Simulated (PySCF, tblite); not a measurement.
GeH3F and bromide

A gas-phase complex of GeH3F and bromide; charge -1, singlet. The structure comes from a short search (6 tight-binding starts) and was relaxed by PBE0-D3(BJ)/def2-TZVPD; another way of binding may lie lower. No frequency run checks that it is a minimum.

```
part     name     SMILES  atoms  charge  multiplicity
   1    GeH3F  [F][GeH3]    1–5       0             1
   2  bromide      [Br-]      6      -1             1
```

Coordinates in Å:
```
Ge1    -0.439    0.161    0.003
F2      1.201   -0.674   -0.004
H3     -1.216   -0.989   -0.641
H4     -0.025    1.348   -0.870
H5     -0.525    0.356    1.518
Br6    -2.958    1.451    0.014
```

Contacts between parts, classed by geometry: Ge1···Br6 2.830 Å (short tetrel bond, 180°).

Deforming the relaxed parts to their shape here costs 7.1 kcal/mol, which the interaction energies leave out.

Interaction energies are complex less parts, with the parts frozen as they stand in it; counterpoise-corrected, in kcal/mol (PySCF).

How strongly do the parts interact, level by level?


| level | interaction | superposition error removed |
| --- | --- | --- |
| wB97M-D3(BJ)/def2-TZVPD | -25.48 | -0.22 |
| PBE0-D3(BJ)/def2-TZVPD | -27.55 | -0.25 |

What holds them together? Decompose the wB97M-D3(BJ)/def2-TZVPD energy: frozen parts, their antisymmetrised product, then relaxation.

electrostatic -45.7, Pauli repulsion +46.7, orbital relaxation -25.6, dispersion correction -1.2 kcal/mol, which sum to the value before the counterpoise correction; the Pauli term holds the exchange-correlation of the frozen density too. Of the attraction, 63 % is electrostatic, 35 % is orbital relaxation, 2 % is dispersion correction.

The parts were also relaxed and run alone, at the levels used for the complex: shieldings by PBE0/aug-pcSseg-2; core levels by delta-SCF with SCAN, aug-pcX-2 on the ionised atom and aug-pcseg-1 elsewhere, spin-free X2C.

How do these values change when the complex forms?


```json
{"property": "F2–Ge1 bond (Å)", "alone": "1.743", "in the complex": "1.841", "change": "+0.097"}
{"property": "shielding of Ge1 (ppm)", "alone": "1370.7", "in the complex": "1532.6", "change": "+161.9"}
{"property": "shielding of Br6 (ppm)", "alone": "3127.3", "in the complex": "2734.6", "change": "-392.7"}
{"property": "shielding of F2 (ppm)", "alone": "452.4", "in the complex": "351.5", "change": "-100.8"}
{"property": "F2 1s core level (eV)", "alone": "691.45", "in the complex": "685.62", "change": "-5.83"}
```

Shieldings and excitations lack spin-orbit coupling, which matters at and next to atoms heavier than Zn.

Cost (inputs of 6 atoms), on one thread of AMD EPYC 9R45: PBE0/aug-pcSseg-2 NMR shielding in PySCF, 26 s. The hosts were shared with other jobs, which can slow a run.
